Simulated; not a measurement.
Consider the ligand exchange at a Ge–O bond: `C[O][Ge]([CH3])([OH])[OH]` + HCl → `[CH3][Ge]([OH])([OH])[Cl]` + CH₃OH.

Computed with an electronic-structure code on PBE0-D4/def2-TZVP structures; ΔE is electronic, products minus reactants. CCSD(T)/CBS is the MP2 limit (def2-TZVPP, def2-QZVPP) plus CCSD(T) − MP2 in def2-TZVPP, frozen cores. This one scheme is used for every species. DFT in def2-TZVPP. B3LYP here is the variant with VWN-RPA as its local correlation; programs differ in this. For Ge outer-core shells are correlated without core-valence functions, which leaves a few kJ/mol of doubt a bond. Scalar relativity is left out up to krypton. One conformer a species, not always the lowest.

| level | ΔE (eV) |
| --- | --- |
| PBE-D4 | -0.48 |
| B3LYP-D4 | -0.43 |
| PBE | -0.50 |
| r2SCAN | -0.46 |
| B3LYP | -0.47 |
| SCS-MP2/def2-QZVPP | -0.39 |
| MP2/CBS(def2) | -0.42 |
| CCSD/CBS(def2) | -0.40 |

(1) What does CCSD(T)/CBS give? (Estimate.)

Largest T1 diagnostic among the species: 0.011.

## Answers

(1) The calculation gave: -0.39 eV. The listed levels differ from it by -0.09, -0.04, -0.11, -0.07, -0.08, 0.00, -0.03, -0.01 eV.

In def2-TZVPP, CCSD(T) changes the Hartree–Fock value by +0.11 eV (the triples alone add +0.01 eV) and MP2 changes it by +0.08 eV. The D4 term adds +0.03 eV with B3LYP and +0.02 eV with PBE0; it sums over pairs of atoms, weighted by their polarisabilities, and B3LYP, whose exchange is more repulsive, gets the larger term.

CCSD(T)/CBS has its own doubt, a few kJ/mol and more with outer-core shells, so smaller differences from it don't rank the levels.

Wall-clock times of runs on species here (2 to 14 atoms): PBE0-D4/def2-TZVPP single point (4 runs), 0.2 to 5.5 s each on 2 to 4 threads, plus one NVIDIA H100 GPU for one of the runs; CCSD(T)/def2-QZVPP single point (2 runs), 0.95 to 87 s each on 2 threads. The processor was AMD EPYC 7R13 (where recorded). Some hosts and some GPUs were shared with other jobs. The program was a development build.
